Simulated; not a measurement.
Consider the ligand exchange at the Si–C bond: `FCCC[SiH3]` + `[OH][In]([F])[F]` → `[F][In]([F])[O][SiH3]` + `CCCF`.

Program: an electronic-structure code. Geometries: PBE0-D4/def2-TZVP. ΔE: electronic, gas phase. CCSD(T)/CBS adds triple-zeta CCSD(T) − MP2 to the extrapolated MP2 energy (def2 sets, frozen cores). DFT in def2-TZVPP. B3LYP here is the variant with VWN-RPA as its local correlation; programs differ in this. Elements past krypton have def2 core potentials. For In outer-core shells are correlated without core-valence functions, which leaves a few kJ/mol of doubt a bond. Each species was taken in one conformer, which may not be the lowest.

`FCCC[SiH3]`:

```xyz
14

F    -2.219   -1.292   -0.691
C    -2.059   -0.082   -0.034
C    -0.656    0.038    0.508
C     0.413    0.015   -0.579
Si    2.164    0.106    0.088
H    -2.800   -0.044    0.769
H    -2.274    0.713   -0.757
H    -0.491   -0.775    1.224
H    -0.603    0.971    1.081
H     0.317   -0.899   -1.173
H     0.264    0.850   -1.274
H     2.432   -1.043    0.996
H     2.356    1.363    0.865
H     3.155    0.080   -1.021
```

`[OH][In]([F])[F]`:

Cartesian coordinates in Å:
```
O 0.792 0.795 -1.034
In -0.343 -0.318 0.102
F -1.700 -1.494 -0.585
F -0.159 -0.297 2.028
H 1.410 1.314 -0.510
```

`[F][In]([F])[O][SiH3]`:

```xyz
8

F     0.654    1.903    2.048
In    0.894    0.044    1.597
F     1.891   -1.025    2.844
O     0.170   -0.718   -0.036
Si   -0.702   -0.170   -1.316
H    -0.023    0.984   -1.967
H    -2.058    0.267   -0.884
H    -0.826   -1.285   -2.287
```

`CCCF`:

Z-matrix (Å, degrees):
```
C
C 1 1.519
H 1 1.091 2 110.8
H 1 1.092 2 111.2 3 -120.1
H 1 1.094 2 111.1 3 119.8
C 2 1.507 1 113.2 3 -59.2
H 2 1.095 1 110.4 3 62.7
H 2 1.096 1 110.4 3 -179.7
F 6 1.387 2 110.4 1 62.4
H 6 1.096 2 111.3 1 -56.6
H 6 1.094 2 111.5 1 -178.4
```

| level | ΔE (kJ/mol) | difference from CCSD(T)/CBS |
| --- | --- | --- |
| PBE-D4 | -86.6 | 19.6 |
| PBE0-D4 | -94.7 | 11.5 |
| ωB97M-V | -102.3 | 3.9 |
| B2PLYP | -109.3 | -3.1 |
| PBE0 | -96.5 | 9.7 |
| B3LYP | -107.7 | -1.5 |
| MP2/def2-TZVPP | -107.4 | -1.2 |
| CCSD(T)/def2-TZVPP | -106.3 | -0.1 |
| HF/def2-QZVPP | -134.9 | -28.7 |
| CCSD/CBS(def2) | -109.8 | -3.6 |
| CCSD(T)/CBS | -106.2 | 0 |

Largest T1 diagnostic among the species: 0.018.

The D4 term adds +3.2 kJ/mol with B3LYP and +1.8 kJ/mol with PBE0; it sums over pairs of atoms, weighted by their polarisabilities, and B3LYP, whose exchange is more repulsive, gets the larger term. In def2-TZVPP, CCSD(T) changes the Hartree–Fock value by +26.5 kJ/mol (the triples alone add +3.6 kJ/mol) and MP2 changes it by +25.4 kJ/mol. From PBE to PBE0 (25 % exact exchange), in def2-TZVPP and without D4, ΔE moves by −7.7 kJ/mol.

CCSD(T)/CBS has its own doubt, a few kJ/mol and more with outer-core shells, so smaller differences from it don't rank the levels.

Wall-clock times of runs on species here (5 to 14 atoms): PBE-D4/def2-TZVPP single point (4 runs), 1.1 to 2.9 s each; PBE0-D4/def2-TZVPP single point (4 runs), 1.2 to 3.4 s each; wB97M-V/def2-TZVPP single point (4 runs), 4.8 to 13 s each; MP2/def2-QZVPP single point (4 runs), 4.8 to 33 s each; PBE0-D4/def2-TZVP vibrational analysis (3 runs), 32 s to 1.7 min each; CCSD(T)/def2-TZVPP single point (4 runs), 34 s to 5 min each. They ran on 4 threads of various Arm Neoverse and Intel Xeon processors. The hosts were shared, so the times are rough. The program was a development build.
